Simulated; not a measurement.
Total energies of Cu(AsH3)Ph (C₆H₈AsCu) from the program at PBE0-D4/def2-TZVP, gas phase (1 Eh = 27.2114 eV = 2625.5 kJ/mol). The reference geometry is relaxed at r2SCAN-D4/def2-SVP.

```xyz
16

Cu   -0.535    1.651    0.001
As   -1.240    3.829    0.090
H    -0.723    4.864   -0.885
H    -1.005    4.644    1.343
H    -2.707    4.169   -0.060
C     0.046   -0.149   -0.029
C     1.368   -0.500   -0.383
C     1.808   -1.829   -0.397
C     0.930   -2.863   -0.055
C    -0.387   -2.551    0.299
C    -0.814   -1.218    0.310
H     2.088    0.282   -0.656
H     2.842   -2.060   -0.677
H     1.269   -3.903   -0.065
H    -1.085   -3.351    0.569
H    -1.854   -1.014    0.595
```

```csv
state,geometry,energy (Eh)
charge 0 singlet,reference,-4109.13418
charge 1 doublet,reference,-4108.85121
charge 1 doublet,relaxed at r2SCAN-D4/def2-SVP,-4108.86881
free Cu atom (doublet),–,-1640.24417
free As atom (quartet),–,-2235.53903
free H atom (doublet),–,-0.50104
free C atom (triplet),–,-37.80537
```

(1) Work out the vertical ionisation energy to the doublet.

(2) How much does the charge 1 doublet relax, and what is the adiabatic ionisation energy?

(3) What is the binding energy per atom against free atoms?

(1) E(charge 1 doublet) − E(charge 0 singlet) = -4108.85121 − (-4109.13418) = 0.28297 Eh = 7.70 eV. For comparison, −ε of the highest occupied level is 6.07 eV at this level, 1.63 eV less.

(2) Relaxation: -4108.85121 − (-4108.86881) = 0.01760 Eh = 0.48 eV. Adiabatic ionisation energy: 0.26537 Eh = 7.22 eV, without zero-point energy. Bonds change on the way (0 lost, 2 formed), so the relaxed form is another species. 

(3) Atoms: 1 × (-1640.24417) + 1 × (-2235.53903) + 8 × (-0.50104) + 6 × (-37.80537) = -4106.62374 Eh. Binding: -4106.62374 − (-4109.13418) = 2.51044 Eh = 68.31 eV, or 4.27 eV for each of 16 atoms (no zero-point energy, no counterpoise term).

The restricted singlet is unstable towards broken spin symmetry in Hartree–Fock (as tested in another run); at PBE0-D4/def2-TZVP this wasn't settled.

Timing: 3 timed runs behind this (PBE0-D4/def2-TZVP single point; inputs of 16 atoms) took 11 to 26 s of wall time each, on one NVIDIA H100 GPU, with 2 threads of AMD EPYC 7R13. Launch command: `dft run in.yaml --threads 2 --pin off --events-out ev --progress --plain --max-ram 32768MiB --backend cuda --devices 0, --max-vram 18GiB`. The hosts and some GPUs were shared with other jobs. The program was a development build.
